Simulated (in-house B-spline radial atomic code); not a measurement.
The outermost shell (largest non-relativistic mean radius) with and without relativity; Dirac values are averaged over j. Computed with a radial B-spline atomic code at the basis-set limit: non-relativistic Hartree-Fock and Dirac-Hartree-Fock, averages of the configuration (point nuclei without relativity, finite nuclei with it).

```
 ion      configuration  outermost shell  radius non-relativistic (bohr)  radius Dirac (bohr)  radius change (%)  level non-relativistic (eV)  level Dirac (eV)  spin-orbit splitting (eV)
Se5+      [Ar] 3d10 4s1               4s                          1.5887               1.5659            -1.4372                      -79.700           -80.874                          -
Tc5+           [Kr] 4d2                ?                               ?                    ?                  ?                            ?                 ?                          ?
Sn5+           [Kr] 4d9                ?                               ?                    ?                  ?                            ?                 ?                          ?
Ce5+  [Kr] 4d10 5s2 5p5               5p                          1.6334                1.611            -1.3701                      -78.765           -79.579                     3.5565
Hf5+          [Xe] 4f13               5p                           1.311               1.2679            -3.2883                      -98.980           -102.21                     9.2957
Bi5+     [Xe] 4f14 5d10               5d                          1.1768               1.1864            0.82029                      -91.394           -89.333                     3.3084
Db5+          [Rn] 5f14               6p                           1.469               1.3531            -7.8949                      -90.168           -99.534                     26.215
```

**Question.** Fill in the row of Tc5+.

**Answer.** outermost shell: 4d; radius non-relativistic (bohr): 1.3702; radius Dirac (bohr): 1.3794; radius change (%): 0.67628; level non-relativistic (eV): -72.358; level Dirac (eV): -71.622; spin-orbit splitting (eV): 0.38969.

**Question.** Fill in the row of Sn5+.

**Answer.** outermost shell: 4d; radius non-relativistic (bohr): 1.0286; radius Dirac (bohr): 1.0341; radius change (%): 0.53727; level non-relativistic (eV): -97.703; level Dirac (eV): -96.643; spin-orbit splitting (eV): 1.1997.

Cost: 14 timed runs behind this took 0.05 to 2.1 s of wall time each (median 0.62 s), on one thread (processor not recorded).
